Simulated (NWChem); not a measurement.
|  | SMILES | formula | geometry optimised at |
|---|---|---|---|
| A | [SiH3][Mg][SH] | MgSiH4S | PBE0/def2-SVP |
| B | C[SiH2]O | CH6OSi | B3LYP/6-31G* (spherical d) |
| C | [SiH3][O][Be][Cl] | BeSiH3OCl | PBE0/def2-SVP |
| D | [OH][AlH][SH] | AlH3SO | PBE0/def2-SVP |

**Question.** Rank by vertical ionisation energy (ΔSCF), lowest first, as NWChem gives it at BHandHLYP/6-31+G*. Flexible species stand in one conformer each, which need not be the lowest.

**Answer.** A (9.13 eV), D (9.96 eV), B (10.92 eV), C (11.44 eV)
